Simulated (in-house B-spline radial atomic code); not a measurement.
Orbital energies and mean radii along the 65-electron series, configuration [Kr] 4d10 4f14 5s2 5p3. The effective charge is n√(-2ε), a non-relativistic measure. Computed with a radial B-spline atomic code at the basis-set limit: Dirac-Hartree-Fock, average of the configuration, finite nuclei.

```
  ion    Z  energy of 4f7/2 (Eh)  mean radius of 4f7/2 (bohr)  energy of 5p1/2 (Eh)  mean radius of 5p1/2 (bohr)  effective charge of 4f7/2
 U27+   92               -39.783                       0.3458               -32.574                      0.64062                      35.68
Np28+   93                     ?                            ?                     ?                            ?                          ?
Pu29+   94                -44.73                      0.33199               -36.494                      0.61193                     37.833
Am30+   95               -47.298                      0.32553               -38.539                      0.59843                     38.904
Cm31+   96               -49.928                      0.31933               -40.643                      0.58544                     39.971
Bk32+   97               -52.622                      0.31339               -42.805                      0.57293                     41.035
Cf33+   98                     ?                            ?                     ?                            ?                          ?
Es34+   99                     ?                            ?                     ?                            ?                          ?
Fm35+  100               -61.074                      0.29692               -49.653                      0.53797                     44.208
Md36+  101               -64.016                      0.29184               -52.059                       0.5271                      45.26
No37+  102               -67.019                      0.28694               -54.529                      0.51657                      46.31
```

(1) Fill in the row of Np28+.

(2) Fill in the row of Cf33+.

(3) Fill in the row of Es34+.

(4) How does the screening of 4f7/2 change?

Results:

(1) energy of 4f7/2 (Eh): -42.225; mean radius of 4f7/2 (bohr): 0.33874; energy of 5p1/2 (Eh): -34.506; mean radius of 5p1/2 (bohr): 0.62598; effective charge of 4f7/2: 36.759.

(2) energy of 4f7/2 (Eh): -55.377; mean radius of 4f7/2 (bohr): 0.30769; energy of 5p1/2 (Eh): -45.027; mean radius of 5p1/2 (bohr): 0.56087; effective charge of 4f7/2: 42.096.

(3) energy of 4f7/2 (Eh): -58.195; mean radius of 4f7/2 (bohr): 0.3022; energy of 5p1/2 (Eh): -47.309; mean radius of 5p1/2 (bohr): 0.54922; effective charge of 4f7/2: 43.154.

(4) Z less the effective charge goes from 56.32 at Z = 92 to 55.69 at Z = 102; as the effective charge is taken from the energy by the non-relativistic formula, relativistic binding enters this too.

Run times: 11 timed runs behind this took 0.85 to 1.8 s of wall time each (median 1.5 s), on one thread (processor not recorded).
